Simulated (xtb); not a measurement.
C₃H₄N₂, SMILES c1cc[nH]n1. All values are semi-empirical tight-binding results from xtb (GFN2-xTB unless named), good for trends rather than for accurate numbers. The structure is a stationary point at GFN2-xTB.

Optimised geometry:

```xyz
9

C     -0.9465     0.7221     0.0000
C      0.4094     1.0839     0.0000
N      1.1839     0.0184     0.0000
N      0.3594    -1.0239     0.0000
C     -0.9370    -0.6516     0.0000
H     -1.7969     1.3719     0.0000
H      0.8381     2.0659     0.0000
H      0.7349    -1.9588     0.0000
H     -1.7344    -1.3670     0.0000
```

```
Property                                        Value
--------------------------------------  -------------
point group as xtb finds it                        Cs
orbital gap                                   4.85 eV
dipole moment                                  2.30 D
zero-point energy                       43.4 kcal/mol
G − E(el) at 298.15 K (modified RRHO)   26.9 kcal/mol
static polarisability (D4 model)           50.0 bohr³
solvation energy, GFN2-xTB/ALPB(water)  -4.9 kcal/mol
solvation energy, GFN2-xTB/ALPB(dmf)    -5.9 kcal/mol
```

Computed IR lines (harmonic; lines under 4 % of the strongest left out, lines within 3 cm⁻¹ merged):
ν (cm⁻¹): 558 (s), 611 (w), 661 (vs), 789 (m), 823 (m), 872 (w), 888 (m), 1044 (m), 1059 (m), 1119 (m), 1179 (s), 1207 (m), 1363 (w), 1390 (s), 1530 (s), 3168 (m), 3176 (s), 3190 (s), 3459 (m) (against the strongest line: vs over 80 %, s over 45 %, m over 15 %, w over 4 %, vw less)

Computed atomic charges and the Wiberg bond orders between heavy atoms:
charges (e) C1 -0.07, C2 0.03, N3 -0.22, N4 0.01, C5 -0.01, H6 0.03, H7 0.03, H8 0.16, H9 0.03. Bond orders C1–C2 1.36, C2–N3 1.52, N3–N4 1.22, C1–C5 1.52, N4–C5 1.28.
